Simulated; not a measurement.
Reactions of `NB[SiH2]N`.

Isolated molecules relaxed with PBE0-D4/def2-TZVP; ΔE leaves out vibrations. CBS: MP2 limit from def2 TZ/QZ plus the TZ coupled-cluster correction, frozen cores. This one scheme is used for every species. Functionals use def2-TZVPP. Elements past krypton have def2 core potentials. For Br, Ge, Sn outer-core shells are correlated without core-valence functions, which leaves a few kJ/mol of doubt a bond. Scalar relativity is left out up to krypton. One conformer a species, not always the lowest.

| reaction | PBE-D4 (kcal/mol) | HF/CBS(def2) (kcal/mol) | CCSD(T)/CBS(def2) (kcal/mol) |
| --- | --- | --- | --- |
| `NB[SiH2]N` + `C=CS` → `C=CS[SiH2]N` + `BN` | -21.7 | -24.1 | -23.6 |
| `NB[SiH2]N` + CH₃OH → `CO[SiH2]N` + `BN` | -28.8 | -38.3 | -33.4 |
| `NB[SiH2]N` + `NC([SiH3])S` → `N[SiH2][SiH3]` + `NBC(N)S` | -8.3 | -7.4 | -6.5 |
| `NB[SiH2]N` + `[SH][GeH3]` → `N[SiH2][S][GeH3]` + `BN` | -22.6 | -25.1 | -25.0 |
| `NB[SiH2]N` + `C[SiH2]C(Cl)Cl` → `N[SiH2]C(Cl)Cl` + `C[SiH2]BN` | -3.2 | -3.8 | -3.3 |
| `NB[SiH2]N` + `CCO` → `CCO[SiH2]N` + `BN` | -28.9 | -38.6 | -33.7 |
| `NB[SiH2]N` + `N=CO` → `NB/N=C/O` + `N[SiH3]` | -20.5 | -27.1 | -22.1 |
| `NB[SiH2]N` + HBr → `NBBr` + `N[SiH3]` | -23.6 | -29.7 | -26.3 |
| `NB[SiH2]N` + `[OH][SnH3]` → `N[SiH2][O][SnH3]` + `BN` | -32.7 | -43.4 | -38.6 |
| `NB[SiH2]N` + `CS[SiH](N)F` → `N[SiH2]S[SiH](N)F` + `CBN` | -37.3 | -38.3 | -38.9 |

Largest T1 diagnostic: 0.015, for `NB/N=C/O`.

Wall-clock times of runs on species here (2 to 14 atoms): PBE-D4/def2-TZVPP single point (26 runs), 0.55 to 10 s each on 2 to 4 threads, plus one NVIDIA H100 GPU for one of the runs; PBE0-D4/def2-TZVP vibrational analysis (16 runs), 3.5 s to 6.4 min each on 2 to 4 threads. They ran on various AMD EPYC, Arm Neoverse and Intel Xeon processors (where recorded). Some hosts and some GPUs were shared with other jobs. The program was a development build.
